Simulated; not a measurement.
Reactions of `C[CH](C)[Al]([OH])[OH]`.

Isolated molecules relaxed with PBE0-D4/def2-TZVP; ΔE leaves out vibrations. CCSD(T)/CBS is the MP2 limit (def2-TZVPP, def2-QZVPP) plus CCSD(T) − MP2 in def2-TZVPP, frozen cores. This one scheme is used for every species. Functionals use def2-TZVPP. Open shells (•) are unrestricted, without spin–orbit coupling. For Br, Ga outer-core shells are correlated without core-valence functions, which leaves a few kJ/mol of doubt a bond. Scalar relativity is left out up to krypton. Each species was taken in one conformer, which may not be the lowest.

| reaction | CCSD(T)/CBS(def2) (kJ/mol) |
| --- | --- |
| `C[CH](C)[Al]([OH])[OH]` → `[CH2]` (triplet) + `C[CH2][Al]([OH])[OH]` | 424 |
| `C[CH](C)[Al]([OH])[OH]` + H₂S → `[OH][Al]([OH])[SH]` + `CCC` | -132 |
| `C[CH](C)[Al]([OH])[OH]` → `[OH][Al][OH]`• + `C[CH]C`• | 323 |
| `C[CH](C)[Al]([OH])[OH]` + `[OH][Ga]([OH])[Cl]` → `C[O][Ga]([OH])[Cl]` + `C[CH2][Al]([OH])[OH]` | 50 |
| `C[CH](C)[Al]([OH])[OH]` + HBr → `[OH][Al]([OH])[Br]` + `CCC` | ? |
| `C[CH](C)[Al]([OH])[OH]` + H₂ → `C[CH2][Al]([OH])[OH]` + CH₄ | -79 |
| `C[CH](C)[Al]([OH])[OH]` → `C[CH2][Al]([OH])[O]C` | ? |
| `C[CH](C)[Al]([OH])[OH]` + H₂ → `C[CH](C)[AlH][OH]` + H₂O | ? |
| `C[CH](C)[Al]([OH])[OH]` + HCl → `[OH][Al]([OH])[Cl]` + `CCC` | -184 |
| `C[CH](C)[Al]([OH])[OH]` + CH₃NH₂ → `CNC(C)C` + `[OH][AlH][OH]` | 29 |

Question: Fill in the missing values. (Estimate.)

Answer: Computed: `C[CH](C)[Al]([OH])[OH]` + HBr → `[OH][Al]([OH])[Br]` + `CCC`: -184.6 kJ/mol; `C[CH](C)[Al]([OH])[OH]` → `C[CH2][Al]([OH])[O]C`: +52.2 kJ/mol; `C[CH](C)[Al]([OH])[OH]` + H₂ → `C[CH](C)[AlH][OH]` + H₂O: +119.0 kJ/mol.

Largest T1 diagnostic: 0.016, for `[OH][Al][OH]`•.

Wall times of runs on species here (2 to 16 atoms): PBE0-D4/def2-TZVPP single point (22 runs), 0.05 to 6.5 s each on 2 to 4 threads, plus one NVIDIA H100 GPU for one of the runs; PBE0-D4/def2-TZVP vibrational analysis (20 runs), 0.15 s to 3.5 min each on 2 to 4 threads, plus one NVIDIA H100 GPU for one of the runs. They ran on various AMD EPYC, Arm Neoverse and Intel Xeon processors (where recorded). Some hosts and some GPUs were shared, and the program was a development build.
